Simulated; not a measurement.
Relaxation of CH₁₀AlBOSi₂ (16 atoms, charge 0, multiplicity 1), to a largest force component of 0.015 eV/Å in at most 40 steps.

Computed with RKS PBE0/6-31G.

```xyz
16
Properties=species:S:1:pos:R:3
B -0.722 -2.639 0.731
Al 0.534 -1.072 1.184
O 1.596 -1.201 2.639
Si 0.673 0.870 -0.169
C 2.021 1.982 0.489
Si 1.327 0.157 -2.257
H -1.449 -2.492 -0.219
H -0.777 -3.545 1.387
H 1.102 -0.794 3.433
H -0.602 1.501 -0.287
H 1.691 2.282 1.490
H 2.078 2.861 -0.174
H 3.003 1.439 0.487
H 2.616 -0.574 -2.173
H 0.320 -0.775 -2.777
H 1.440 1.327 -3.146
```

Question: Where does it end, and by what steps?

Answer: The run ended unconverged. Limits of this set-up: no polarisation functions. After 39 steps the energy has fallen by 1.094 eV; H7 moved furthest, 1.69 Å.

| step | energy less start (eV) | largest force component (eV/Å) | accepted |
| --- | --- | --- | --- |
| 0 | 0.0000 | 2.009 | yes |
| 2 | -0.6894 | 1.147 | yes |
| 4 | -0.9148 | 0.843 | yes |
| 6 | -0.9956 | 0.112 | yes |
| 8 | -1.0036 | 0.169 | yes |
| 10 | -1.0244 | 0.225 | yes |
| 12 | -1.0614 | 0.128 | yes |
| 14 | -1.0681 | 0.469 | no |
| 16 | -1.0858 | 0.022 | yes |
| 18 | -1.0876 | 0.127 | yes |
| 20 | -1.0888 | 0.113 | yes |
| 22 | -1.0905 | 0.027 | yes |
| 24 | -1.0913 | 0.057 | yes |
| 26 | -1.0920 | 0.107 | yes |
| 28 | -1.0921 | 0.086 | yes |
| 30 | -1.0932 | 0.044 | yes |
| 32 | -1.0936 | 0.063 | yes |
| 34 | -1.0939 | 0.035 | yes |
| 36 | -1.0937 | 0.078 | no |
| 38 | -1.0943 | 0.023 | yes |
| 39 | -1.0943 | 0.027 | yes |

```xyz
16
Properties=species:S:1:pos:R:3
B -1.075 -2.690 0.869
Al 0.333 -1.135 1.241
O 1.284 -1.350 2.677
Si 0.726 0.828 -0.216
C 1.888 2.176 0.535
Si 1.591 0.113 -2.303
H -2.200 -2.652 1.287
H -0.801 -3.650 0.200
H 1.985 -0.927 3.177
H -0.605 1.474 -0.542
H 1.468 2.565 1.468
H 2.008 3.008 -0.164
H 2.875 1.755 0.748
H 2.911 -0.595 -2.125
H 0.648 -0.857 -2.968
H 1.816 1.264 -3.249
```

Run time: 9.5 min on 1 thread of Arm Neoverse N1 (shared host), peak memory 0.22 GiB.
